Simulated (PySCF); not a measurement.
Point groups of optimised structures. Method: PySCF, PBE0-D3(BJ)/def2-SVP geometry optimisation, gas phase. The symmetry is that of the one conformer found, every atom within 0.08 Å of its image; none is proved a minimum here. Atoms past krypton carry def2 core potentials.

(1) What symmetry has `[F:1][c:2]1[cH:3][cH:4][c:5]([Cl:6])[cH:7][cH:8]1`?

(2) What symmetry has `[CH3:1][S+:2]([CH3:3])[AlH3-:4]` with H–C1–S2–C3 57° (nearest H), H–C3–S2–C1 -57° (nearest H), H–Al4–S2–C1 52° (nearest H)?

(3) What symmetry has `N#CC#CCCl`?

(4) What symmetry has `[N:1]#[C:2][C:3]([I:4])=[C:5]=[S:6]`?

(5) W(NH)2Cl2, `[NH]=[W](=[NH])([Cl])[Cl]`: symmetry, top, dipole?

## Answers

(1) C2v; near-prolate asymmetric top; symmetry number 2; 4 operations, which sort the 12 atoms into 8 sets; dipole 0.21 D, along a, the twofold axis; A, B, C = 5669, 955.5, 817.7 MHz; heavy atoms equivalent by symmetry: C3/C8, C4/C7.

(2) Cs; asymmetric top; symmetry number 1; 2 operations, which sort the 13 atoms into 8 sets; dipole 4.90 D, in the ac plane, which is the mirror; A, B, C = 5549, 2803, 2228 MHz; heavy atoms equivalent by symmetry: C1/C3.

(3) Cs; near-prolate asymmetric top; symmetry number 1; 2 operations, which sort the 8 atoms into 7 sets; dipole 4.04 D, in the ab plane, which is the mirror; A, B, C = 15786, 972.3, 921.2 MHz.

(4) Cs; asymmetric top; symmetry number 1; 2 operations, which sort the 6 atoms into 6 sets; dipole 3.77 D, in the ab plane, which is the mirror; A, B, C = 2021, 966.9, 654.0 MHz; heavy atoms equivalent by symmetry: none.

(5) C2v; asymmetric top; symmetry number 2; 4 operations, which sort the 7 atoms into 4 sets; dipole 2.91 D; A, B, C = 2702, 1509, 1280 MHz.

Time and hardware: 5 timed runs behind this (PBE0-D3(BJ)/def2-SVP geometry optimisation; inputs of 6 to 13 atoms) needed 21 to 62 s of wall time each (median 31 s), on one thread of various Arm Neoverse and Intel Xeon processors (where recorded). Some hosts were shared with other jobs.
